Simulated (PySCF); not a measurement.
Method: TPSSh-D3(BJ)/def2-TZVP // B3LYP-D3(BJ)/def2-TZVP in PySCF 2.14.0.

```python
import json, numpy as np
from pyscf import gto, dft
from fastk import lowrank_exchange
atoms = """
B      0.687251    -0.010199    -0.220683
B      2.328211     0.009390    -0.760742
C     -0.631494    -0.003450     0.206529
H     -1.234810     0.899759     0.228006
H     -1.149160    -0.895500     0.546891
"""
def scf(charge, spin, dm0=None):
    mol = gto.M(atom=atoms, basis='def2-tzvp', ecp={}, charge=charge, spin=spin, verbose=4, max_memory=3780)
    mf = dft.KS(mol, xc='tpssh').density_fit(auxbasis="def2-universal-jkfit")
    mf.disp = 'd3bj'
    mf.grids.level = 3
    mf.conv_tol = 1e-8
    mf.max_cycle = 60
    mf.kernel(dm0)
    if not mf.converged:
        mf = mf.newton().run(mf.mo_coeff, mf.mo_occ).undo_soscf()
    return mf
mf = scf(0, 0)
lowrank_exchange(mf)  # same exchange matrices as the stock routine, built faster for response steps
e, occ = np.ravel(mf.mo_energy), np.ravel(mf.mo_occ)
ev = 27.211386245988
occupied, empty = np.sort(e[occ > 0]) * ev, np.sort(e[occ == 0]) * ev
print("highest occupied levels (eV):", np.round(occupied[-6:], 3))
print("lowest empty levels (eV):", np.round(empty[:6], 3))
res = dict(converged=bool(mf.converged), energy=mf.e_tot, dispersion=float(mf.get_dispersion()) if mf.do_disp() else 0.0, nlc=bool(mf.do_nlc()), nao=mf.mol.nao, cycles=mf.cycles,
           occupied=occupied[-8:].tolist(), empty=empty[:8].tolist(), dipole=mf.dip_moment().tolist(), s2=float(mf.spin_square()[0]),
           mulliken=mf.mulliken_pop(verbose=3)[1].tolist(), meta_lowdin=mf.mulliken_meta(verbose=3)[1].tolist())
mf.grids = dft.gen_grid.Grids(mf.mol).set(level=2).build()  # coarser grid for the response steps
for singlet, n in ((True, 6), (False, 3)):
    td = mf.TDA(); td.singlet = singlet; td.nstates = n; td.conv_tol = 1e-4; td.kernel(); td.analyze(verbose=3)
    res["singlets" if singlet else "triplets"] = dict(e=(td.e * ev).tolist(), converged=np.ravel(td.converged).tolist(), f=td.oscillator_strength().tolist() if singlet else None)
dm = mf.make_rdm1()
res["vertical"] = []
for charge, spin in [(1, 1)]:
    ion = scf(charge, spin, np.array([dm / 2, dm / 2]) if dm.ndim == 2 else dm.sum(0))
    res["vertical"].append(dict(charge=charge, spin=spin, energy=ion.e_tot, converged=bool(ion.converged), s2=float(ion.spin_square()[0]), homo=float(np.ravel(ion.mo_energy)[np.ravel(ion.mo_occ) > 0].max() * ev)))
json.dump(res, open("result.json", "w"))
```

Output (fastk is a local helper that only speeds up exchange builds; the second block of atomic charges is the meta-Löwdin one):

```
nuclear repulsion = 34.1635093778734
number of shells = 41
number of NR pGTOs = 154
number of NR cGTOs = 105
basis = def2-tzvp
ecp = {}

******** <class 'pyscf.df.df_jk.DFRKS'> ********
method = DFRKS
initial guess = minao
damping factor = 0
level_shift factor = 0
DIIS = <class 'pyscf.scf.diis.CDIIS'>
diis_start_cycle = 1
diis_space = 8
diis_damp = 0
SCF conv_tol = 1e-08
SCF conv_tol_grad = None
SCF max_cycles = 60
direct_scf = False
XC library pyscf.dft.libxc version 7.1.2
    S. Lehtola, C. Steigemann, M. J. T. Oliveira, and M. A. L. Marques,  SoftwareX 7, 1–5 (2018)
XC functionals = tpssh
    V. N. Staroverov, G. E. Scuseria, J. Tao, and J. P. Perdew,  J. Chem. Phys. 119, 12129 (2003)
radial grids:
    Treutler-Ahlrichs [JCP 102, 346 (1995); DOI:10.1063/1.469408] (M4) radial grids

becke partition: Becke, JCP 88, 2547 (1988); DOI:10.1063/1.454033
grids dens level: 3
symmetrized grids: False
small_rho_cutoff = 0
Initial guess from minao.
tot grids = 61832
******** <class 'pyscf.df.df.DF'> ********
auxbasis = def2-universal-jkfit
Calc dispersion correction with DFTD3.
Parameters: xc=tpssh, version=d3bj, atm=False
init E= -88.9063715527574
  HOMO = -0.215058516624035  LUMO = -0.174576742680268  gap/eV = 1.10157
cycle= 1 E= -88.7641300281252  delta_E= 0.142  |g|= 0.464  |ddm|= 1.71
  HOMO = -0.203068535521906  LUMO = -0.168169263041634  gap/eV = 0.94966
cycle= 2 E= -88.4274798415745  delta_E= 0.337  |g|=    1  |ddm|= 1.05
  HOMO = -0.174021856512427  LUMO = -0.135077235522106  gap/eV = 1.05974
cycle= 3 E= -88.818601644801  delta_E= -0.391  |g|= 0.127  |ddm|= 0.85
  HOMO = -0.217054679687742  LUMO = -0.159648953644489  gap/eV = 1.56209
cycle= 4 E= -88.8264739281483  delta_E= -0.00787  |g|= 0.0443  |ddm|= 0.279
  HOMO = -0.210590740022706  LUMO = -0.151446291956285  gap/eV = 1.60940
cycle= 5 E= -88.8271487862788  delta_E= -0.000675  |g|= 0.018  |ddm|= 0.0733
  HOMO = -0.208437162491533  LUMO = -0.151528727722075  gap/eV = 1.54856
cycle= 6 E= -88.8272659051815  delta_E= -0.000117  |g|= 0.00193  |ddm|= 0.025
  HOMO = -0.208523493699861  LUMO = -0.151663182404517  gap/eV = 1.54725
cycle= 7 E= -88.8272671679282  delta_E= -1.26e-06  |g|= 0.000178  |ddm|= 0.00238
  HOMO = -0.208526043543261  LUMO = -0.151632529219427  gap/eV = 1.54815
cycle= 8 E= -88.8272671791807  delta_E= -1.13e-08  |g|= 5.54e-05  |ddm|= 0.000616
  HOMO = -0.208531701393797  LUMO = -0.151639176308738  gap/eV = 1.54812
cycle= 9 E= -88.827267180457  delta_E= -1.28e-09  |g|= 1.46e-05  |ddm|= 0.000114
  HOMO = -0.208534757847668  LUMO = -0.151641236651296  gap/eV = 1.54815
Extra cycle  E= -88.8272671803668  delta_E= 9.02e-11  |g|= 2.14e-05  |ddm|= 3.48e-05
converged SCF energy = -88.8272671803668
highest occupied levels (eV): [-18.746 -13.412 -11.705 -11.232  -6.942  -5.675]
lowest empty levels (eV): [-4.126 -3.069 -0.174  0.508  1.466  2.356]
Calc dispersion correction with DFTD3.
Parameters: xc=tpssh, version=d3bj, atm=False
Dipole moment(X, Y, Z, Debye): -2.67849, -0.05052,  0.88455
 ** Mulliken atomic charges  **
charge of    0B =     -0.14859
charge of    1B =      0.01590
charge of    2C =     -0.19868
charge of    3H =      0.16558
charge of    4H =      0.16580
 ** Mulliken atomic charges  **
charge of    0B =      0.08688
charge of    1B =     -0.04649
charge of    2C =     -0.37746
charge of    3H =      0.16872
charge of    4H =      0.16835
tot grids = 44368

******** <class 'pyscf.tdscf.rks.TDA'> for <class 'pyscf.df.df_jk.DFRKS'> ********
nstates = 6 singlet
deg_eia_thresh = 1.000e-03
wfnsym = None
conv_tol = 0.0001
eigh lindep = 1e-12
eigh level_shift = 0
eigh max_cycle = 100

Excitation energies (eV)
[1.06353178 2.09607811 2.25890117 4.76241338 5.18491082 5.79434548]

** Singlet excitation energies and oscillator strengths **
Excited State   1:      1.06353 eV   1165.78 nm  f=0.0041
Excited State   2:      2.09608 eV    591.51 nm  f=0.0000
Excited State   3:      2.25890 eV    548.87 nm  f=0.0192
Excited State   4:      4.76241 eV    260.34 nm  f=0.3097
Excited State   5:      5.18491 eV    239.13 nm  f=0.0633
Excited State   6:      5.79435 eV    213.97 nm  f=0.1102

******** <class 'pyscf.tdscf.rks.TDA'> for <class 'pyscf.df.df_jk.DFRKS'> ********
nstates = 3 triplet
deg_eia_thresh = 1.000e-03
wfnsym = None
conv_tol = 0.0001
eigh lindep = 1e-12
eigh level_shift = 0
eigh max_cycle = 100

Excitation energies (eV)
[0.77691284 1.77198644 2.40627529]

** Triplet excitation energies and oscillator strengths **
Excited State   1:      0.77691 eV   1595.86 nm  f=0.0000
Excited State   2:      1.77199 eV    699.69 nm  f=0.0000
Excited State   3:      2.40628 eV    515.25 nm  f=0.0000

nuclear repulsion = 34.1635093778734
number of shells = 41
number of NR pGTOs = 154
number of NR cGTOs = 105
basis = def2-tzvp
ecp = {}

******** <class 'pyscf.df.df_jk.DFUKS'> ********
method = DFUKS
initial guess = minao
damping factor = 0
level_shift factor = 0
DIIS = <class 'pyscf.scf.diis.CDIIS'>
diis_start_cycle = 1
diis_space = 8
diis_damp = 0
SCF conv_tol = 1e-08
SCF conv_tol_grad = None
SCF max_cycles = 60
direct_scf = False
number electrons alpha = 9  beta = 8
XC library pyscf.dft.libxc version 7.1.2
    S. Lehtola, C. Steigemann, M. J. T. Oliveira, and M. A. L. Marques,  SoftwareX 7, 1–5 (2018)
XC functionals = tpssh
    V. N. Staroverov, G. E. Scuseria, J. Tao, and J. P. Perdew,  J. Chem. Phys. 119, 12129 (2003)
radial grids:
    Treutler-Ahlrichs [JCP 102, 346 (1995); DOI:10.1063/1.469408] (M4) radial grids

becke partition: Becke, JCP 88, 2547 (1988); DOI:10.1063/1.454033
grids dens level: 3
symmetrized grids: False
small_rho_cutoff = 0
tot grids = 61832
******** <class 'pyscf.df.df.DF'> ********
auxbasis = def2-universal-jkfit
Calc dispersion correction with DFTD3.
Parameters: xc=tpssh, version=d3bj, atm=False
init E= -88.8272671803668
  alpha nocc = 9  HOMO = -0.208529754756395  LUMO = -0.151638026112753
  beta  nocc = 8  HOMO = -0.255103451367905  LUMO = -0.208529754756393

WARN: HOMO -0.208529754756395 >= LUMO -0.208529754756393

cycle= 1 E= -88.4628804973548  delta_E= 0.364  |g|= 0.202  |ddm|= 0.652
  alpha nocc = 9  HOMO = -0.532137922399727  LUMO = -0.480873122663864
  beta  nocc = 8  HOMO = -0.529911978360673  LUMO = -0.511021685809807
  HOMO = -0.529911978361  LUMO = -0.51102168581  gap/eV = 0.51403
cycle= 2 E= -87.9494148689043  delta_E= 0.513  |g|= 0.688  |ddm|= 1.19
  alpha nocc = 9  HOMO = -0.520326516139063  LUMO = -0.424643899985211
  beta  nocc = 8  HOMO = -0.506079150380399  LUMO = -0.458092600139251
  HOMO = -0.50607915038  LUMO = -0.458092600139  gap/eV = 1.30578
cycle= 3 E= -88.5126123859282  delta_E= -0.563  |g|= 0.109  |ddm|= 1.04
  alpha nocc = 9  HOMO = -0.483020804446607  LUMO = -0.388387766604513
  beta  nocc = 8  HOMO = -0.475021569969265  LUMO = -0.420975719674766
  HOMO = -0.475021569969  LUMO = -0.420975719675  gap/eV = 1.47066
cycle= 4 E= -88.5196542526426  delta_E= -0.00704  |g|= 0.0452  |ddm|= 0.112
  alpha nocc = 9  HOMO = -0.482302356866578  LUMO = -0.387920269507962
  beta  nocc = 8  HOMO = -0.478539778425892  LUMO = -0.40925252168206
  HOMO = -0.478539778426  LUMO = -0.409252521682  gap/eV = 1.88540
cycle= 5 E= -88.521103439814  delta_E= -0.00145  |g|= 0.0285  |ddm|= 0.0542
  alpha nocc = 9  HOMO = -0.481604122835375  LUMO = -0.38758380223538
  beta  nocc = 8  HOMO = -0.481517793732689  LUMO = -0.408565755003002
  HOMO = -0.481517793733  LUMO = -0.408565755003  gap/eV = 1.98513
cycle= 6 E= -88.5218029669448  delta_E= -0.0007  |g|= 0.00636  |ddm|= 0.0325
  alpha nocc = 9  HOMO = -0.482068467638321  LUMO = -0.387804643628735
  beta  nocc = 8  HOMO = -0.484118403181251  LUMO = -0.407753646956232
  HOMO = -0.482068467638  LUMO = -0.407753646956  gap/eV = 2.02221
cycle= 7 E= -88.5220084048631  delta_E= -0.000205  |g|= 0.00511  |ddm|= 0.0173
  alpha nocc = 9  HOMO = -0.481926945495411  LUMO = -0.38678825274752
  beta  nocc = 8  HOMO = -0.486085914215792  LUMO = -0.406992893800222
  HOMO = -0.481926945495  LUMO = -0.4069928938  gap/eV = 2.03906
cycle= 8 E= -88.5222654836889  delta_E= -0.000257  |g|= 0.00403  |ddm|= 0.0264
  alpha nocc = 9  HOMO = -0.48275606202437  LUMO = -0.383891992934089
  beta  nocc = 8  HOMO = -0.492531883150805  LUMO = -0.403678704571325
  HOMO = -0.482756062024  LUMO = -0.403678704571  gap/eV = 2.15180
cycle= 9 E= -88.5224924931645  delta_E= -0.000227  |g|= 0.00276  |ddm|= 0.0661
  alpha nocc = 9  HOMO = -0.482267704169931  LUMO = -0.384043380232049
  beta  nocc = 8  HOMO = -0.491269603448643  LUMO = -0.403854712363602
  HOMO = -0.48226770417  LUMO = -0.403854712364  gap/eV = 2.13373
cycle= 10 E= -88.5225121294573  delta_E= -1.96e-05  |g|= 0.000404  |ddm|= 0.0114
  alpha nocc = 9  HOMO = -0.482321048203747  LUMO = -0.384168702990245
  beta  nocc = 8  HOMO = -0.491044827298124  LUMO = -0.404029449978935
  HOMO = -0.482321048204  LUMO = -0.404029449979  gap/eV = 2.13042
cycle= 11 E= -88.522512158982  delta_E= -2.95e-08  |g|= 0.000276  |ddm|= 0.00147
  alpha nocc = 9  HOMO = -0.482351143956935  LUMO = -0.384122904384636
  beta  nocc = 8  HOMO = -0.491121948935648  LUMO = -0.404038535699041
  HOMO = -0.482351143957  LUMO = -0.404038535699  gap/eV = 2.13099
cycle= 12 E= -88.5225123597001  delta_E= -2.01e-07  |g|= 6.43e-05  |ddm|= 0.00118
  alpha nocc = 9  HOMO = -0.482378767960871  LUMO = -0.384135474577134
  beta  nocc = 8  HOMO = -0.491146859088019  LUMO = -0.404046502959927
  HOMO = -0.482378767961  LUMO = -0.40404650296  gap/eV = 2.13153
cycle= 13 E= -88.5225123569968  delta_E= 2.7e-09  |g|= 5.03e-05  |ddm|= 0.000273
  alpha nocc = 9  HOMO = -0.482365650623386  LUMO = -0.384116101713516
  beta  nocc = 8  HOMO = -0.491147599982254  LUMO = -0.404013539345318
  HOMO = -0.482365650623  LUMO = -0.404013539345  gap/eV = 2.13207
Extra cycle  E= -88.5225123480068  delta_E= 8.99e-09  |g|= 0.000135  |ddm|= 0.000197
converged SCF energy = -88.5225123480068  <S^2> = 0.95223207  2S+1 = 2.1929269
```

The molecule, H2C–B–B, was run as a closed-shell singlet, with no stability test and no separate triplet SCF. The third triplet (2.41 eV) lies above the third singlet (2.26 eV), which suggests that a triplet root is missing from the list. PySCF's TDA solver keeps only positive roots, so a triplet below the closed-shell reference would not be printed: 0.78 eV need not be the lowest triplet, and the singlet may not be the ground state.

Cost: very roughly 100 core-seconds.
